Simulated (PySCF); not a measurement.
[(Me)3Ti]2NH, C6H19NTi2 (singlet state).
Bonds: Ti1–C2, Ti1–C3, Ti1–C4, Ti1–N5, N5–Ti6, Ti6–C7, Ti6–C8, Ti6–C9. Hydrogens: H10, H11, H12 on C2; H13, H14, H15 on C3; H16, H17, H18 on C4; H19 on N5; H20, H21, H22 on C7; H23, H24, H25 on C8; H26, H27, H28 on C9.

The closed-shell ground state was solved at several levels (PySCF, density fitting, gas phase, non-relativistic). Isolated species at its PBE0-D3(BJ)/def2-SVP geometry, gas phase.

```csv
level,basis functions,total energy (Eh),HOMO (eV),LUMO (eV),gap (eV),dipole (D)
PBE0/pcSseg-1 (pcSseg-2 on Ti),360,-1992.9954,-7.40,-1.64,5.76,0.93
wB97X-D/def2-SVPD,360,-1993.2603,-9.34,0.12,9.46,0.89
PBE/pcSseg-1 (pcSseg-2 on Ti),360,-1992.9458,-6.02,-2.78,3.24,0.95
```

Q: What might B3LYP/pcSseg-1 (pcSseg-2 on Ti) (360 basis functions) give for the same quantities?

A: Total energy -1993.8411 Eh, HOMO -7.15 eV, LUMO -1.90 eV, gap 5.25 eV, dipole 0.95 D.

Q: Over all these levels, which gives the widest orbital gap and which the narrowest?

A: wB97X-D/def2-SVPD (range-separated hybrid) has the widest, 9.46 eV, and PBE/pcSseg-1 (pcSseg-2 on Ti) (GGA) the narrowest, 3.24 eV. Functional and basis both differ between the two, so the spread mixes both effects.

Q: In the pcSseg-1 (pcSseg-2 on Ti) basis, how does the gap go with the fixed share of exact exchange?

A: PBE (0 %) 3.24 eV; B3LYP (20 %) 5.25 eV; PBE0 (25 %) 5.76 eV. Each rise in the share widens the gap here.

Q: How far do the dipole and the HOMO energy spread over the levels?

A: The dipole runs from 0.89 to 0.95 D (mean 0.93 D) and the HOMO from -9.34 to -6.02 eV.

wB97X-D is run here without its empirical dispersion term; that term would change no orbital, density or response property at a fixed geometry.

Wall times with 28 atoms in the input: B3LYP/pcSseg-1 Ti:pcSseg-2 NMR shielding, 1.9 min; PBE/pcSseg-1 Ti:pcSseg-2 NMR shielding, 2.3 min; PBE0/pcSseg-1 Ti:pcSseg-2 NMR shielding, 2.6 min; TDDFT wB97X-D/def2-SVPD, 3.5 min. They ran on 2 threads of Intel Xeon Platinum 8488C. Each time covers all that its run computed. The hosts were shared with other jobs.
